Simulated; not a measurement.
All-electron atom: Rf V in [Rn] 5f14. All-electron calculation, Dirac Kohn-Sham, PBE, spin-unpolarised, spherical densities, point nucleus. Program: a radial shooting solver on a logarithmic mesh with Libxc functionals.

Normalised radial functions P(r) = r R(r) (large component), r in bohr:

r,5d5/2,6p3/2
0.0008651,0.0000,0.0016
0.0009991,0.0000,0.0020
0.001154,0.0000,0.0026
0.001343,0.0001,0.0034
0.001551,0.0001,0.0044
0.001792,0.0002,0.0057
0.002069,0.0002,0.0073
0.002409,0.0003,0.0096
0.002782,0.0005,0.0122
0.003213,0.0008,0.0156
0.00371,0.0012,0.0198
0.004319,0.0018,0.0254
0.004988,0.0026,0.0319
0.005761,0.0039,0.0399
0.006653,0.0057,0.0496
0.007746,0.0086,0.0618
0.008945,0.0126,0.0754
0.01033,0.0182,0.0910
0.01193,0.0262,0.1083
0.01378,0.0373,0.1268
0.01604,0.0538,0.1467
0.01853,0.0751,0.1642
0.02139,0.1035,0.1785
0.02471,0.1406,0.1866
0.02876,0.1904,0.1850
0.03322,0.2484,0.1700
0.03836,0.3161,0.1387
0.04431,0.3907,0.0893
0.05158,0.4701,0.0185
0.05957,0.5355,-0.0611
0.06879,0.5769,-0.1430
0.07945,0.5768,-0.2124
0.09249,0.5120,-0.2520
0.1068,0.3755,-0.2399
0.1234,0.1638,-0.1696
0.1425,-0.1065,-0.0453
0.1659,-0.4129,0.1189
0.1915,-0.6615,0.2628
0.2212,-0.8006,0.3454
0.2555,-0.7722,0.3262
0.295,-0.5503,0.1919
0.3435,-0.1309,-0.0445
0.3967,0.3657,-0.2891
0.4581,0.8509,-0.4671
0.5291,1.2183,-0.5058
0.6159,1.3990,-0.3623
0.7113,1.3617,-0.0797
0.8215,1.1674,0.2725
0.9487,0.8923,0.6071
1.104,0.5962,0.8620
1.276,0.3630,0.9703
1.473,0.1967,0.9476
1.701,0.0939,0.8222
1.981,0.0369,0.6278
2.287,0.0129,0.4340
2.642,0.0038,0.2671
3.051,0.0009,0.1443
3.552,0.0002,0.0640
4.102,0.0000,0.0248
4.737,0.0000,0.0079

5d5/2: eigenvalue -199.74 eV, 2 radial nodes at r = 0.135, 0.357 bohr, <r> = 0.701 bohr, 90 % of the charge inside 1.02 bohr. 6p3/2: eigenvalue -66.693 eV, 4 radial nodes at r = 0.0534, 0.149, 0.335, 0.736 bohr, <r> = 1.49 bohr, 90 % of the charge inside 2.14 bohr.

Cost: the calculation behind this took 0.18 s of wall time on one thread (processor not recorded).
